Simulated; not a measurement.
A set of 12 reactions (hydrogenolysis), with CCSD(T)/CBS values in kJ/mol:

| reaction | ΔE |
| --- | --- |
| `[SiH3][NH][AlH][Cl]` + H₂ → `[AlH2][Cl]` + `N[SiH3]` | 91.6 |
| `C[Si@H]1N[C@@H]1[GaH2]` + H₂ → `C[SiH]1CN1` + `[GaH3]` | -6.9 |
| `[CH3][In]([NH2])[Br]` + H₂ → `[NH2][InH][Br]` + CH₄ | -33.8 |
| `O=C=[N][Al]([F])[Cl]` + H₂ → `O=C=[N][AlH][Cl]` + H–F | 154.9 |
| `FC(F)OC(F)F` + H₂ → `FCF` + `OC(F)F` | -70.7 |
| `CC(N)CN` + H₂ → `NCCN` + CH₄ | -53.1 |
| `[AlH2][SiH2]BC[SiH3]` + H₂ → `CB[SiH2][AlH2]` + SiH₄ | -4.0 |
| `OC(S)S[SiH3]` + H₂ → `[SiH3]SCS` + H₂O | -98.4 |
| `C=C[CH2][GeH]([F])[F]` + H₂ → `C=C[CH2][GeH2][F]` + H–F | 55.4 |
| `O[SiH2][SiH2][SnH3]` + H₂ → `[SiH3][SiH2][SnH3]` + H₂O | 56.5 |
| `C=C/C=C/C` + H₂ → `C=CC=C` + CH₄ | -56.8 |
| `CC#CC[SiH3]` + H₂ → `CC#CC` + SiH₄ | -24.5 |

Isolated molecules relaxed with PBE0-D4/def2-TZVP; ΔE leaves out vibrations. CBS: MP2 limit from def2 TZ/QZ plus the TZ coupled-cluster correction, frozen cores. This one scheme is used for every species. Functionals use def2-TZVPP. B3LYP here is the variant with VWN-RPA as its local correlation; programs differ in this. Elements past krypton have def2 core potentials. For Br, Ga, Ge, In, Sn outer-core shells are correlated without core-valence functions, which leaves a few kJ/mol of doubt a bond. Scalar relativity is left out up to krypton. One conformer a species, not always the lowest.

(1) Give the mean, mean absolute and largest difference (level minus CCSD(T)/CBS, kJ/mol) for: r2SCAN-D4, PBE0-D4, ωB97X-V, ωB97M-V, B2PLYP, r2SCAN, PBE0, B3LYP, MP2/def2-TZVPP, CCSD/def2-TZVPP, CCSD(T)/def2-TZVPP, MP2/def2-QZVPP, MP2/CBS(def2), CCSD/CBS(def2). (Estimate.)

The largest T1 diagnostic in the set is 0.015, for `O=C=[N][AlH][Cl]` (customary mark 0.02).

CCSD(T)/CBS is a level of theory with its own doubt, and the functionals carry their triple-zeta basis error, so these figures describe this set and don't rank the functionals.

Results:

(1) The program gave:
```tsv
level	mean	mean absolute	largest
r2SCAN-D4	3.6	5.7	13.0
PBE0-D4	-2.8	4.6	-9.3
ωB97X-V	-1.9	5.5	-15.3
ωB97M-V	-0.9	4.2	-12.8
B2PLYP	-3.9	6.2	-13.1
r2SCAN	2.2	5.7	12.1
PBE0	-7.2	7.6	-16.1
B3LYP	-9.0	10.4	-21.7
MP2/def2-TZVPP	4.4	4.4	6.5
CCSD/def2-TZVPP	-5.3	5.3	-13.1
CCSD(T)/def2-TZVPP	-0.8	2.4	-5.5
MP2/def2-QZVPP	5.0	5.0	7.7
MP2/CBS(def2)	5.2	5.6	9.0
CCSD/CBS(def2)	-4.4	4.4	-7.7
```

Wall times of runs on species here (2 to 15 atoms): PBE0-D4/def2-TZVPP single point (32 runs), 0.05 to 5.5 s each on 2 to 4 threads, plus one NVIDIA H100 GPU for 2 of the runs; B97M-V/def2-TZVPP single point (29 runs), 0.15 to 17 s each on 2 to 4 threads, plus one NVIDIA H100 GPU for one of the runs; PBE0-D4/def2-TZVP relaxation (32 runs), 0.15 s to 1.7 min each on 2 to 4 threads, plus one NVIDIA H100 GPU for 2 of the runs; PBE0-D4/def2-TZVP vibrational analysis (29 runs), 0.15 s to 4.4 min each on 2 to 4 threads, plus one NVIDIA H100 GPU for one of the runs. They ran on various AMD EPYC, Arm Neoverse and Intel Xeon processors (where recorded). Some hosts and some GPUs were shared, and the program was a development build.
